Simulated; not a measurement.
Species: the krypton ion Kr4+. Configuration: [Ar] 3d10 4s2 4p2. Calculated with a radial shooting solver on a logarithmic mesh with Libxc functionals: scalar-relativistic Kohn-Sham, PBE, spin-polarised, spherical densities, finite nucleus; open shells are filled with parallel spins first; Fermi nuclear charge, rms radius 4.1884 fm.

Unscreened Slater integrals over Kohn-Sham orbitals (eV). They are taken over the spin-up orbitals. Empty in this configuration: 4d.

\begin{tabular}{lr}
integral & value \\ \hline
F0(4p,4p) & 15.350 \\
F2(4p,4p) & 8.2026 \\
F0(4p,4s) & 16.144 \\
G1(4p,4s) & 10.988 \\
F0(4p,3d) & 19.708 \\
F2(4p,3d) & 4.5318 \\
G1(4p,3d) & 1.5562 \\
G3(4p,3d) & 1.4581 \\
F0(4p,3p) & 19.754 \\
F2(4p,3p) & 4.4140 \\
G0(4p,3p) & 1.1393 \\
G2(4p,3p) & 1.3363 \\
F0(4p,4d) & 13.176 \\
F2(4p,4d) & 6.5692 \\
G1(4p,4d) & 8.0279 \\
G3(4p,4d) & 4.9607 \\
F0(4s,4s) & 17.109 \\
F0(4s,3d) & 21.632 \\
G2(4s,3d) & 1.9527 \\
F0(4s,3p) & 21.691 \\
G1(4s,3p) & 1.6251 \\
F0(4s,4d) & 13.629 \\
G2(4s,4d) & 5.6057 \\
F0(3d,3d) & 45.080 \\
F2(3d,3d) & 21.697 \\
F4(3d,3d) & 13.674 \\
F0(3d,3p) & 45.048 \\
F2(3d,3p) & 21.672 \\
G1(3d,3p) & 26.058 \\
G3(3d,3p) & 16.228 \\
F0(3d,4d) & 15.697 \\
F2(3d,4d) & 2.8242 \\
F4(3d,4d) & 1.2285 \\
G0(3d,4d) & 1.0397 \\
G2(3d,4d) & 1.1048 \\
G4(3d,4d) & 0.81412 \\
F0(3p,3p) & 45.487 \\
F2(3p,3p) & 22.832 \\
F0(3p,4d) & 15.684 \\
F2(3p,4d) & 2.6449 \\
G1(3p,4d) & 0.79229 \\
G3(3p,4d) & 0.69084 \\
F0(4d,4d) & 11.798 \\
F2(4d,4d) & 6.1646 \\
F4(4d,4d) & 4.1089 \\
\end{tabular}

Derived for the open shells (J is the average intra-shell exchange parameter used in DFT+U). 4p: J = F2/5 = 1.641 eV; in LS coupling 1D lies 6 F2/25 = 1.969 eV above 3P.

Run time: the run behind this needed 0.25 s on one thread (processor not recorded).
